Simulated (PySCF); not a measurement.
## Finite-field polarisability of Ar²⁺ (argon, charge +2)

[Ne] 3s2 3p4, high-spin 3P determinant. Computed with PySCF 2.14 in aug-cc-pV(D+d)Z (5s4p3d, 32 functions), with the non-relativistic Hamiltonian (point nucleus). Frozen: [Ne]. Energy changes in a uniform field (μhartree):

```tsv
axis	F (au)	HF	MP2	CCSD	CCSD(T)
x	0.0064	-99.459	-97.469	-96.904	-96.978
x	0.0128	-397.848	-389.889	-387.636	-387.931
y	0.0065	-99.546	-99.412	-99.762	-99.831
y	0.013	-398.215	-397.681	-399.082	-399.359
```

By symmetry the remaining axis equals x.

Question: Derive α along x at CCSD(T) from the two fields.

Answer: With ΔE = −αF²/2 − γF⁴/24, α = −(16 ΔE(F) − ΔE(2F))/(6F²) = 4.735 bohr³.

Question: And the mean polarisability at each level?

Answer: The components xx, yy, zz at CCSD(T) are 4.735, 4.726, 4.735, the third axis being equal by symmetry to one of the two computed. Means: HF 4.808, MP2 4.741, CCSD 4.728, CCSD(T) 4.732 bohr³.
